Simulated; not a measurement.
All-electron atom: Hf I in [Xe] 4f14 5d1 6s2 6d1 (not the ground configuration).

All-electron calculation, scalar-relativistic Kohn-Sham, PBE, spin-polarised, spherical densities, finite nucleus; open shells are filled with parallel spins first (spin-orbit coupling, left out, can overturn this in heavy ions); Fermi nuclear charge, rms radius 5.347 fm. Program: a radial shooting solver on a logarithmic mesh with Libxc functionals.

Energy parts (hartree):
total: -15075.9891
kinetic: 16513.0799
electron-nucleus: -37171.5965
Hartree: 5889.8645
exchange-correlation: -307.3370

Orbitals (lengths in bohr, moments of r in powers of bohr; r(90%) holds 90 % of the orbital's charge):
| orbital | occ. | eigenvalue (hartree) | r(90%) |
|---|---|---|---|
| 1s down | 1 | -2398.688 | 0.0345 |
| 1s up | 1 | -2398.688 | 0.0345 |
| 2s up | 1 | -410.4372 | 0.125 |
| 2s down | 1 | -410.4359 | 0.125 |
| 2p up | 3 | -360.4945 | 0.117 |
| 2p down | 3 | -360.4935 | 0.117 |
| 3s up | 1 | -93.69720 | 0.306 |
| 3s down | 1 | -93.69710 | 0.306 |
| 3p up | 3 | -78.77031 | 0.312 |
| 3p down | 3 | -78.77016 | 0.312 |
| 3d up | 5 | -61.08296 | 0.293 |
| 3d down | 5 | -61.08232 | 0.293 |
| 4s up | 1 | -19.05990 | 0.673 |
| 4s down | 1 | -19.05917 | 0.673 |
| 4p up | 3 | -14.16178 | 0.724 |
| 4p down | 3 | -14.16113 | 0.724 |
| 4d up | 5 | -7.82635 | 0.804 |
| 4d down | 5 | -7.82549 | 0.804 |
| 5s up | 1 | -2.69928 | 1.63 |
| 5s down | 1 | -2.68520 | 1.63 |
| 5p up | 3 | -1.54176 | 1.96 |
| 5p down | 3 | -1.52215 | 1.95 |
| 4f up | 7 | -0.85106 | 1.15 |
| 4f down | 7 | -0.84761 | 1.14 |
| 6s up | 1 | -0.33594 | 4.53 |
| 6s down | 1 | -0.31708 | 4.60 |
| 5d up | 1 | -0.29413 | 3.43 |
| 5d down | 0 | -0.26961 | 3.49 |
| 6p up | 0 | -0.15572 | 6.22 |
| 6p down | 0 | -0.14335 | 6.36 |
| 7s up | 0 | -0.06246 | 12.6 |
| 6d up | 1 | -0.02958 | 14.9 |

The highest occupied level is 6d up at -0.805 eV. The configuration is held as typed, so some empty levels lie below it. Spin moment in Bohr magnetons: 2. The electron density at the nucleus is 1.282e+06 e/bohr^3 (large components only). The density falls to 0.001 e/bohr^3 at r = 4.66 bohr. The spin density at the nucleus is -1.192 e/bohr^3 (1s 0.001, 2s -0.223, 3s 0.083, 4s 0.230, 5s -4.151, 6s 2.868).

The run behind this took 0.56 s of wall time on one thread of Arm Neoverse N1. The host was shared, so the time is rough.
